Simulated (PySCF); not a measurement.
Order these species by their calculated properties.

Species are written as SMILES; each is one conformer at its optimised geometry, gas phase, non-relativistic unless stated. Electronic properties by PySCF.

The conformers computed, where there is a choice (atom-mapped SMILES and torsion angles):
- `[F:1][C:2]([F:3])([F:4])[O:5][c:6]1[cH:7][cH:8][c:9]([SH:10])[s:11]1`: F1–C2–O5–C6 180°, C2–O5–C6–C7 0°, H–S10–C9–C8 180°
- `[CH3:1][CH2:2][C@H:3]([CH3:4])[F:5]`: C1–C2–C3–C4 -177°
- `[CH3:1][O:2][C:3](=[O:4])[C@@H:5]([CH3:6])[S@@+:7]([CH3:8])[CH2:9][F:10]`: C1–O2–C3–O4 1°, O2–C3–C5–C6 56°, C3–C5–S7–C8 82°, C5–S7–C9–F10 -46°
- `[CH2:1]=[CH:2][CH2:3]/[C:4]([C:5]#[N:6])=[N:7]/[SiH2:8][CH:9]=[O:10]`: C1–C2–C3–C4 -116°, C2–C3–C4–C5 -59°, C4–N7–Si8–C9 -124°, N7–Si8–C9–O10 154°
- `[CH2:1]=[CH:2][C@@H:3]([NH2:4])[CH:5]([F:6])[F:7]`: C1–C2–C3–N4 122°, C2–C3–C5–F6 62°, H–N4–C3–C2 179°, H–N4–C3–C2 58°
- `[CH3:1][O:2][C:3](=[O:4])[O:5][C@H:6]([F:7])[O:8][CH3:9]`: C1–O2–C3–O4 -2°, O2–C3–O5–C6 -178°, C3–O5–C6–F7 -150°, O5–C6–O8–C9 -170°

The conformers of `CC1=C[P+](C)(C)CC1` and `F[C@@H]1C=CC[C@@H]1F` aren't listed.

Question: Rank by smallest rotational constant, highest first (GFN2-xTB).
A. `C=CC/C(C#N)=N/[SiH2]C=O`
B. `COC(=O)[C@@H](C)[S@@+](C)CF`
C. `FC(F)(F)OC1=CC=C(S)S1`
D. `CC[C@H](C)F`

Answer: D (2.698 GHz), B (0.592 GHz), A (0.461 GHz), C (0.358 GHz).

Question: Rank by HOMO energy, highest first (PBE0/pcSseg-1 at GFN2-xTB geometries).
A. `FC(F)(F)Oc1ccc(S)s1`
B. `[C@H](C(F)F)(C=C)N`
C. `CC1=C[P+](C)(C)CC1`
D. `C=CC/C(C#N)=N/[SiH2]C=O`

Answer: A (-6.39 eV), D (-7.09 eV), B (-7.28 eV), C (-11.96 eV).

Question: Rank by dipole moment, highest first (PBE0/pcSseg-1 at GFN2-xTB geometries).
A. `FC1=CC=C(F)C2=CC=CC=C12`
B. `O([C@@H](F)OC(OC)=O)C`
C. `C=C[C@@H](N)C(F)F`
D. `C=CC/C(C#N)=N/[SiH2]C=O`

Answer: D (3.89 D), B (1.91 D), C (1.62 D), A (0.60 D).

Q: By how much do the two ends of that ranking differ?

A: By 3.29 D, between `C=CC/C(C#N)=N/[SiH2]C=O` and `Fc1ccc(F)c2ccccc12`.

Question: Rank by HOMO–LUMO gap, highest first (PBE0/pcSseg-1 at GFN2-xTB geometries).
A. `[C@H](OC(=O)OC)(OC)F`
B. `O=C[SiH2]/N=C(\C#N)CC=C`
C. `C=C[C@@H](N)C(F)F`
D. `F[C@@H]1C=CC[C@@H]1F`

Answer: A (9.53 eV), D (7.69 eV), C (7.21 eV), B (4.51 eV).

Q: By how much do the two ends of that ranking differ?

A: By 5.02 eV, between `COC(=O)O[C@H](F)OC` and `C=CC/C(C#N)=N/[SiH2]C=O`.

Time and hardware: 9 timed runs behind this (PBE0/pcSseg-1 NMR shielding; inputs of 13 to 22 atoms) needed 8.7 s to 3.1 min of wall time each (median 47 s), on one thread of Arm Neoverse N1 or Intel Xeon at 2.5 GHz (where recorded). Some hosts were shared with other jobs.
